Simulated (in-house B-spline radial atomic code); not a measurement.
Ionisation energies with and without relativity, with size and susceptibility from the Dirac run. Dirac energy differences include first-order Breit, QED and recoil terms. NIST's values go from ground level to ground level; the uncertainty of those that are theory runs from under 0.1 % in few-electron ions to several per cent in heavy many-electron ones. Computed with an all-electron radial atomic-structure program (B-spline basis): non-relativistic Hartree-Fock and Dirac-Hartree-Fock, averages of the configuration (point nuclei without relativity, finite nuclei with it).

| ion | configuration | configuration after | ionisation non-relativistic (eV) | ionisation Dirac Breit and QED (eV) | tabulated value (eV) | tabulated kind | radius at density 0.001 (bohr) | diamagnetic susceptibility (10⁻⁶ cm³/mol) |
| --- | --- | --- | --- | --- | --- | --- | --- | --- |
| S4+ | [Ne] 3s2 | [Ne] 3s1 | 70.62 | 70.79 | 72.5945 | measured | 2.819 | -5.5294 |
| Ce4+ | [Kr] 4d10 5s2 5p6 | [Kr] 4d10 5s2 5p5 | 65.09 | 65.68 | 65.55 | semi-empirical | 3.314 | -27.7 |
| Sm4+ | [Xe] 4f4 | [Xe] 4f3 | 64.55 | 59.52 | 62.7 | semi-empirical | 3.163 | -26.13 |
| Os4+ | [Xe] 4f14 5d4 | [Xe] 4f14 5d3 | 55.27 | 53.84 | 55 | tabulated theory | 3.168 | -25.809 |
| Rn4+ | [Xe] 4f14 5d10 6s2 6p2 | [Xe] 4f14 5d10 6s2 6p1 | 48.14 | 49.49 | 52.9 | tabulated theory | 3.576 | -33.664 |

Timing: 20 timed runs behind this took 0.03 to 1.8 s of wall time each (median 0.38 s), on one thread (processor not recorded).
